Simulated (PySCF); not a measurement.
RuCp(CO)2Et: computed shieldings and shifts

RuCp(CO)2Et, C9H10O2Ru, point group C1.

Cartesian coordinates in Å; atom numbers follow the order of the lines, from 1:
```xyz
22

Ru    0.592    0.378   -0.160
C    -0.410   -0.610    1.630
C    -0.790    0.758    1.596
C     0.398    1.546    1.779
C     1.495    0.661    1.904
C     0.998   -0.683    1.800
H    -1.081   -1.459    1.511
H    -1.804    1.140    1.493
H     0.443    2.633    1.822
H     2.534    0.948    2.058
H     1.588   -1.594    1.883
C     2.128    0.064   -1.134
O     3.096   -0.133   -1.722
C     0.041    1.638   -1.391
O    -0.314    2.434   -2.141
C    -0.363   -1.088   -1.388
C    -1.865   -0.910   -1.517
H    -0.124   -2.055   -0.916
H     0.089   -1.117   -2.391
H    -2.319   -1.742   -2.086
H    -2.372   -0.873   -0.540
H    -2.125    0.021   -2.047
```

GIAO calculations in PySCF 2.14.0 with density-fitted response routines on the PBE0-D3(BJ)/def2-SVP structure: isolated species, scalar relativity only through the core potential, equivalent atoms averaged; basis pcSseg-1 (def2-TZVP on Ru).

Question: Give the isotropic shieldings (ppm) with B3LYP, PBE0.

Answer: 
| atoms | environment | B3LYP | PBE0 |
| --- | --- | --- | --- |
| O13/O15 | oxygen bonded to C | -70.7 | -68.9 |
| C12/C14 | carbon bonded to O, Ru | -47.0 | -41.5 |
| C2/C3/C4/C5/C6 | carbon bonded to 2 C, Ru, H | 85.6 | 91.7 |
| C17 | carbon bonded to C, 3 H | 152.1 | 158.1 |
| C16 | carbon bonded to C, Ru, 2 H | 170.0 | 178.0 |
| H7/H8/H9/H10/H11 | hydrogen on a carbon bonded to 2 C, Ru | 26.42 | 26.24 |
| H18/H19 | hydrogen on a carbon bonded to C, Ru | 30.02 | 29.97 |
| H20/H21/H22 | hydrogen on a carbon bonded to C | 30.11 | 30.03 |
| HOMO–LUMO gap (eV) | – | 5.47 | 5.92 |

Question: And the chemical shifts, against references computed in the same way?

Answer: 
| atoms | nucleus, reference | B3LYP | PBE0 |
| --- | --- | --- | --- |
| O13/O15 | ¹⁷O, H2O | 404.8 | 403.5 |
| C12/C14 | ¹³C, TMS | 226.2 | 225.9 |
| C2/C3/C4/C5/C6 | ¹³C, TMS | 93.6 | 92.7 |
| C17 | ¹³C, TMS | 27.1 | 26.4 |
| C16 | ¹³C, TMS | 9.2 | 6.4 |
| H7/H8/H9/H10/H11 | ¹H, TMS | 4.96 | 5.03 |
| H18/H19 | ¹H, TMS | 1.37 | 1.30 |
| H20/H21/H22 | ¹H, TMS | 1.27 | 1.24 |

Question: Which part of the shielding of O13/O15 depends on the functional?

Answer: Diamagnetic: B3LYP 404, PBE0 403 ppm; paramagnetic: B3LYP -475, PBE0 -471 ppm.

Ru is described by an effective core potential, so it has no shielding of its own here; spin–orbit effects on the atoms bonded to it, which can be large, are absent, and the values of these neighbours are rough. The averaged C atoms aren't alike in the static structure (σ from 67 to 95 ppm); the average presumes fast exchange among these sites. Unscaled 17O shifts of doubly bonded oxygen tend to come out too high, by tens of ppm or more. Experimental scales use liquid or dissolved standards, which lie at an offset from isolated H2O (liquid H2O: subtract about 36 ppm).

Wall-clock times with 22 atoms in the input: B3LYP/pcSseg-1 Ru:def2-TZVP NMR shielding, 63 s; PBE0/pcSseg-1 Ru:def2-TZVP NMR shielding, 89 s. They ran on 2 threads of Intel Xeon Platinum 8259CL. The times give a sense of scale, and aren't a controlled comparison. The hosts were shared, so the times are rough.
